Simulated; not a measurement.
Species: Cf51+. Configuration: [Kr] 4d10 4f1 (the NIST ground configuration).

Method: scalar-relativistic Kohn-Sham, PBEsol, spin-polarised, spherical densities, finite nucleus; open shells are filled with parallel spins first (spin-orbit coupling, left out, can overturn this in heavy ions); Fermi nuclear charge, rms radius 5.84 fm (estimated from 0.836 A^(1/3) + 0.57 fm); computed with a radial shooting solver on a logarithmic mesh with Libxc functionals.

Energy parts (hartree):
part                       energy
total                 -31115.4201
kinetic                37964.0365
electron-nucleus      -75303.0972
Hartree                 6641.4826
exchange-correlation    -417.8420

Orbitals (lengths in bohr, moments of r in powers of bohr; r(max) is where P^2 peaks):
orbital,occ.,eigenvalue (hartree),r(max)
1s up,1,-5069.091,0.007215
1s down,1,-5069.091,0.007215
2s up,1,-1045.591,0.04371
2s down,1,-1045.588,0.04371
2p up,3,-865.6993,0.03807
2p down,3,-865.6959,0.03807
3s up,1,-336.0397,0.1240
3s down,1,-335.9635,0.1240
3p up,3,-286.5552,0.1282
3p down,3,-286.4725,0.1281
3d up,5,-248.2395,0.1050
3d down,5,-248.1750,0.1050
4s up,1,-146.6775,0.2672
4s down,1,-146.5753,0.2673
4p up,3,-129.1709,0.2849
4p down,3,-129.0785,0.2850
4d up,5,-114.0915,0.2818
4d down,5,-113.9983,0.2819
4f up,1,-100.5838,0.2318
4f down,0,-100.4679,0.2319

The highest occupied level is 4f up at -2737.0 eV. The density falls to 0.001 e/bohr^3 at r = 0.84 bohr. Spin moment in Bohr magnetons: 1. The spin density at the nucleus is -32.56 e/bohr^3 (1s 0.05, 2s -9.32, 3s -78.63, 4s 55.34). For comparison, the ionisation energy in NIST's Atomic Spectra Database is 2750 eV (theoretical). In exact Kohn-Sham theory the highest level is minus the ionisation energy, but local and semilocal functionals leave it too shallow, through self-interaction and a potential that decays too fast; potentials with the right tail come closer. Summed over all electrons, <r^2> = 2.189 bohr^2, which gives a Langevin (diamagnetic) susceptibility term of -1.73 x 10^-6 cm^3/mol. The electron density at the nucleus is 1.146e+07 e/bohr^3 (large components only).

Cost: the run behind this took 0.19 s of wall time on one thread (processor not recorded).
